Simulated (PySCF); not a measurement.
Al(H)2(F)(OMe2) (C2H8AlFO), SMILES COC.[F][AlH2] (of its parts, which are bonded in the computed structure), neutral, multiplicity 1.

Geometry: PBE-D3(BJ)/def2-SVP. The structure was generated by enumeration; whether it is a known compound was not checked.

All values below come from PySCF with PBE-D3(BJ)/def2-SVP.

Frequencies are harmonic and unscaled.

Computed normal modes with their intensities:
```json
[
 {"mode": "1", "ν (cm⁻¹)": "51", "IR (km/mol)": "0.3", "moving atoms (share of kinetic energy)": "C 29 %, F 29 %, H 25 %, Al 15 %"},
 {"mode": "2", "ν (cm⁻¹)": "83", "IR (km/mol)": "0.9", "moving atoms (share of kinetic energy)": "H 47 %, O 36 %"},
 {"mode": "3", "ν (cm⁻¹)": "172", "IR (km/mol)": "5.4", "moving atoms (share of kinetic energy)": "F 41 %, C 28 %, H 20 %"},
 {"mode": "4", "ν (cm⁻¹)": "205", "IR (km/mol)": "0.2", "moving atoms (share of kinetic energy)": "H 95 %"},
 {"mode": "5", "ν (cm⁻¹)": "224", "IR (km/mol)": "3.4", "moving atoms (share of kinetic energy)": "C 32 %, F 25 %, O 17 %, H 16 %, Al 10 %"},
 {"mode": "6", "ν (cm⁻¹)": "251", "IR (km/mol)": "1.2", "moving atoms (share of kinetic energy)": "H 81 %, O 8 %"},
 {"mode": "7", "ν (cm⁻¹)": "305", "IR (km/mol)": "15.1", "moving atoms (share of kinetic energy)": "Al 40 %, C 27 %, H 20 %, O 11 %"},
 {"mode": "8", "ν (cm⁻¹)": "458", "IR (km/mol)": "33.5", "moving atoms (share of kinetic energy)": "O 32 %, H 30 %, C 27 %, Al 12 %"},
 {"mode": "9", "ν (cm⁻¹)": "470", "IR (km/mol)": "3.8", "moving atoms (share of kinetic energy)": "H 90 %"},
 {"mode": "10", "ν (cm⁻¹)": "558", "IR (km/mol)": "125.3", "moving atoms (share of kinetic energy)": "H 77 %, Al 15 %"},
 {"mode": "11", "ν (cm⁻¹)": "699", "IR (km/mol)": "361.3", "moving atoms (share of kinetic energy)": "H 84 %"},
 {"mode": "12", "ν (cm⁻¹)": "737", "IR (km/mol)": "94.1", "moving atoms (share of kinetic energy)": "H 63 %, F 27 %, Al 9 %"},
 {"mode": "13", "ν (cm⁻¹)": "798", "IR (km/mol)": "215.8", "moving atoms (share of kinetic energy)": "H 38 %, Al 35 %, F 26 %"},
 {"mode": "14", "ν (cm⁻¹)": "913", "IR (km/mol)": "48.8", "moving atoms (share of kinetic energy)": "C 53 %, O 26 %, H 21 %"},
 {"mode": "15", "ν (cm⁻¹)": "1076", "IR (km/mol)": "60.0", "moving atoms (share of kinetic energy)": "H 45 %, C 35 %, O 20 %"},
 {"mode": "16", "ν (cm⁻¹)": "1118", "IR (km/mol)": "1.7", "moving atoms (share of kinetic energy)": "H 81 %, C 18 %"},
 {"mode": "17", "ν (cm⁻¹)": "1145", "IR (km/mol)": "73.8", "moving atoms (share of kinetic energy)": "H 38 %, O 34 %, C 28 %"},
 {"mode": "18", "ν (cm⁻¹)": "1156", "IR (km/mol)": "4.8", "moving atoms (share of kinetic energy)": "H 72 %, C 18 %, O 10 %"},
 {"mode": "19", "ν (cm⁻¹)": "1233", "IR (km/mol)": "2.6", "moving atoms (share of kinetic energy)": "H 58 %, C 25 %, O 18 %"},
 {"mode": "20", "ν (cm⁻¹)": "1386", "IR (km/mol)": "5.9", "moving atoms (share of kinetic energy)": "H 90 %"},
 {"mode": "21", "ν (cm⁻¹)": "1405", "IR (km/mol)": "4.3", "moving atoms (share of kinetic energy)": "H 92 %"},
 {"mode": "22", "ν (cm⁻¹)": "1408", "IR (km/mol)": "6.3", "moving atoms (share of kinetic energy)": "H 96 %"},
 {"mode": "23", "ν (cm⁻¹)": "1413", "IR (km/mol)": "16.5", "moving atoms (share of kinetic energy)": "H 94 %"},
 {"mode": "24", "ν (cm⁻¹)": "1428", "IR (km/mol)": "16.2", "moving atoms (share of kinetic energy)": "H 96 %"},
 {"mode": "25", "ν (cm⁻¹)": "1440", "IR (km/mol)": "7.2", "moving atoms (share of kinetic energy)": "H 93 %"},
 {"mode": "26", "ν (cm⁻¹)": "1845", "IR (km/mol)": "252.8", "moving atoms (share of kinetic energy)": "H 96 %"},
 {"mode": "27", "ν (cm⁻¹)": "1861", "IR (km/mol)": "150.9", "moving atoms (share of kinetic energy)": "H 97 %"},
 {"mode": "28", "ν (cm⁻¹)": "2955", "IR (km/mol)": "20.2", "moving atoms (share of kinetic energy)": "H 97 %"},
 {"mode": "29", "ν (cm⁻¹)": "2959", "IR (km/mol)": "39.6", "moving atoms (share of kinetic energy)": "H 97 %"},
 {"mode": "30", "ν (cm⁻¹)": "3048", "IR (km/mol)": "33.2", "moving atoms (share of kinetic energy)": "H 90 %, C 10 %"},
 {"mode": "31", "ν (cm⁻¹)": "3054", "IR (km/mol)": "1.6", "moving atoms (share of kinetic energy)": "H 90 %, C 10 %"},
 {"mode": "32", "ν (cm⁻¹)": "3094", "IR (km/mol)": "1.3", "moving atoms (share of kinetic energy)": "H 90 %, C 10 %"},
 {"mode": "33", "ν (cm⁻¹)": "3115", "IR (km/mol)": "2.7", "moving atoms (share of kinetic energy)": "H 90 %, C 10 %"}
]
```
